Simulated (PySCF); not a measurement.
## Quadrupole couplings in SMILES N#[C][Ru]([C]#N)(<-[C-]#[O+])(<-[C-]#[O+])(<-[C-]#[O+])<-[C-]#[O+], C6N2O4Ru

Geometry:
```json
{"atom": "Ru1", "x (Å)": "-0.108", "y (Å)": "-0.003", "z (Å)": "-0.111"}
{"atom": "C2", "x (Å)": "-0.108", "y (Å)": "-0.021", "z (Å)": "1.930"}
{"atom": "N3", "x (Å)": "-0.150", "y (Å)": "-0.032", "z (Å)": "3.091"}
{"atom": "C4", "x (Å)": "0.021", "y (Å)": "0.015", "z (Å)": "-2.068"}
{"atom": "O5", "x (Å)": "0.124", "y (Å)": "0.027", "z (Å)": "-3.195"}
{"atom": "C6", "x (Å)": "1.933", "y (Å)": "0.000", "z (Å)": "-0.063"}
{"atom": "N7", "x (Å)": "3.094", "y (Å)": "-0.001", "z (Å)": "-0.074"}
{"atom": "C8", "x (Å)": "-2.067", "y (Å)": "-0.007", "z (Å)": "-0.026"}
{"atom": "O9", "x (Å)": "-3.196", "y (Å)": "-0.011", "z (Å)": "0.053"}
{"atom": "C10", "x (Å)": "0.047", "y (Å)": "1.943", "z (Å)": "0.065"}
{"atom": "O11", "x (Å)": "0.187", "y (Å)": "3.053", "z (Å)": "0.216"}
{"atom": "C12", "x (Å)": "0.054", "y (Å)": "-1.952", "z (Å)": "0.035"}
{"atom": "O13", "x (Å)": "0.199", "y (Å)": "-3.063", "z (Å)": "0.170"}
```

Level of theory for the field gradients with picture change: PBE0/pcSseg-1 (x2c-TZVPall-2c with s functions decontracted on Ru), spin–orbit X2C-1e with SNSO screening, gas phase, finite nuclei, structure from PBE0-D3(BJ)/def2-SVP (PySCF 2.14 with density-fitted X2C routines).

Quadrupole moments (barn): 17O -0.02558, 14N 0.02044.

**Question.** Give Vzz, the asymmetry η and eQq/h.

**Answer.** 
```json
{"nucleus": "17O", "atoms": "O5/O9", "Vzz (au)": "-0.374", "η": "0.15", "eQq/h (MHz)": "2.25"}
{"nucleus": "17O", "atoms": "O11/O13", "Vzz (au)": "-0.401", "η": "0.05", "eQq/h (MHz)": "2.41"}
{"nucleus": "14N", "atoms": "N3/N7", "Vzz (au)": "-0.971", "η": "0.06", "eQq/h (MHz)": "-4.66"}
```

**Question.** What do the heavy atoms' gradients become without picture change?

**Answer.** 
| atoms | with picture change | without |
| --- | --- | --- |
| Ru1 | 0.795 | 0.798 |

Vzz in au. Without picture change the untransformed operator acts on decoupled orbitals, whose amplitude near the nucleus is too large.

The PySCF run behind this (13 atoms in its input) needed 13 min on one thread of Arm Neoverse V2, with a peak memory of 2.2 GiB. The host was shared, so the time is rough.
